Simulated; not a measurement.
trans-PdI2(PEt3)2 (C12H30I2P2Pd). Total charge 0; singlet. Geometry PBE-D4/def2-SVP, basis def2-TZVP.

```
run  HOMO (eV)  LUMO (eV)
  A      -5.20      -2.70
  B      -4.92      -2.83
  C      -5.15      -2.80
  D      -6.10      -2.13
```

In the def2 sets I, Pd take a core potential; there is no spin–orbit coupling. Single mean-field runs in def2-TZVP are fitted with def2-universal-jkfit.

Question: The runs used B97M-V, PBE, PBE0, r2SCAN. Estimate which is which.

Answer: A B97M-V (0 % exact exchange); B PBE (0 % exact exchange); C r2SCAN (0 % exact exchange); D PBE0 (25 % exact exchange). Exact exchange lowers occupied and raises empty levels; among semilocal functionals meta-GGAs tend to open the gap a little, and such runs are hard to tell apart. The gap grows from 2.09 eV (PBE) to 3.97 eV (PBE0).

Run times: 4 timed runs behind this (inputs of 47 atoms) needed 7 to 11 s of wall time each, on one NVIDIA H100 GPU, with 4 threads of AMD EPYC 7R13. The hosts and some GPUs were shared, so the times are rough. The program was a development build.
